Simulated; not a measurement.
All-electron atom: Md93+ in [He] 2s2 2p4. Method: Dirac Kohn-Sham, PBE, spin-unpolarised, spherical densities, point nucleus; open shells are shared between the two j in proportion to 2j + 1; computed with a radial shooting solver on a logarithmic mesh with Libxc functionals.

Radial electron density D(r) = 4 pi r^2 rho(r):

r (bohr)   D(r) (e/bohr)
0.0006575          22.97
0.0007237          25.80
0.0007903          28.66
0.0008699          32.09
0.0009499          35.55
0.001046           39.68
0.001151           44.20
0.001257           48.70
0.001384           54.02
0.001523           59.75
0.001663           65.38
0.001831           71.90
0.002015           78.81
0.0022             85.43
0.002422           92.91
0.002645           99.95
0.002911           107.7
0.003205           115.5
0.0035             122.4
0.003852           129.6
0.00424            136.3
0.00463            141.8
0.005097           146.8
0.00561            150.6
0.006127           152.9
0.006744           153.8
0.007364           153.2
0.008106           151.0
0.008923           147.0
0.009744           142.1
0.01073            135.6
0.01181            128.3
0.01289            121.4
0.01419            114.2
0.0155             108.5
0.01706            103.9
0.01878            101.4
0.0205             101.1
0.02257            103.0
0.02484            106.9
0.02713            111.5
0.02986            116.6
0.03287            120.7
0.0359             122.3
0.03951            121.0
0.04315            116.2
0.0475             107.0
0.05228            94.33
0.05709            80.44
0.06284            64.20
0.06917            48.29
0.07554            35.16
0.08315            23.26
0.09153            14.26
0.09995            8.468
0.11               4.400
0.1201             2.216
0.1322            0.9461
0.1456            0.3597
0.159             0.1325
0.175            0.03906

D(r) has 2 maxima, at r = 0.00680, 0.0365 bohr, and minima at 0.0199 bohr, inside which lie 2.31 electrons.

Time and hardware: the run behind this took 0.03 s (wall time) on one thread (processor not recorded).
